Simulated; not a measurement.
Reactions of `[SiH3]C#CS[SiH3]`.

Calculated with an electronic-structure code (gas phase, PBE0-D4/def2-TZVP geometries, no zero-point term in ΔE). CCSD(T)/CBS adds triple-zeta CCSD(T) − MP2 to the extrapolated MP2 energy (def2 sets, frozen cores). This one scheme is used for every species. Functionals use def2-TZVPP. B3LYP here is the variant with VWN-RPA as its local correlation; programs differ in this. def2 core potentials past Kr. For In, Sn outer-core shells are correlated without core-valence functions, which leaves a few kJ/mol of doubt a bond. Each species was taken in one conformer, which may not be the lowest.

| reaction | MP2/CBS(def2) (kJ/mol) | B3LYP-D4 (kJ/mol) | CCSD(T)/CBS(def2) (kJ/mol) |
| --- | --- | --- | --- |
| `[SiH3]C#CS[SiH3]` + `OCF` → `FCO[SiH3]` + `[SiH3]C#CS` | -15 | -21 | -20 |
| `[SiH3]C#CS[SiH3]` + `[OH][Al]([F])[F]` → `[F][Al]([F])[O][SiH3]` + `C#CS[SiH3]` | -62 | -64 | -64 |
| `[SiH3]C#CS[SiH3]` + `[NH2][AlH][Cl]` → `[SiH3][NH][AlH][Cl]` + `C#CS[SiH3]` | -7 | -6 | -9 |
| `[SiH3]C#CS[SiH3]` + `C=C(F)S` → `F/C(S)=C\[SiH3]` + `[SiH3]C#CS` | 54 | 49 | 50 |
| `[SiH3]C#CS[SiH3]` + `NC(O)(O)F` → `NC(O)(F)O[SiH3]` + `[SiH3]C#CS` | -16 | -22 | -20 |
| `[SiH3]C#CS[SiH3]` + `[OH][In]([OH])[OH]` → `[OH][In]([OH])[O][SiH3]` + `[SiH3]C#CS` | -35 | -37 | -40 |
| `[SiH3]C#CS[SiH3]` + `[OH][Sn][O][SiH3]` → `[SiH3][O][Sn][O][SiH3]` + `C#CS[SiH3]` | -61 | -63 | -62 |
| `[SiH3]C#CS[SiH3]` + `CO[SiH2][AlH2]` → `[AlH2][SiH2]O[SiH3]` + `CC#CS[SiH3]` | -140 | -134 | -136 |
| `[SiH3]C#CS[SiH3]` + `[CH3][AlH][SH]` → `[CH3][AlH][S][SiH3]` + `C#CS[SiH3]` | -21 | -15 | -19 |
| `[SiH3]C#CS[SiH3]` + `[NH2][In]([OH])[SH]` → `[NH2][In]([SH])[O][SiH3]` + `C#CS[SiH3]` | -64 | -62 | -66 |

Largest T1 diagnostic: 0.017, for `[OH][In]([OH])[OH]`.

Wall-clock times of runs on species here (5 to 12 atoms): PBE0-D4/def2-TZVPP single point (24 runs), 0.9 to 15 s each on 2 to 4 threads, plus one NVIDIA H100 GPU for one of the runs; PBE0-D4/def2-TZVP vibrational analysis (18 runs), 23 s to 4.6 min each on 2 to 4 threads, plus one NVIDIA H100 GPU for one of the runs. They ran on various AMD EPYC, Arm Neoverse and Intel Xeon processors (where recorded). Some hosts and some GPUs were shared, and the program was a development build.
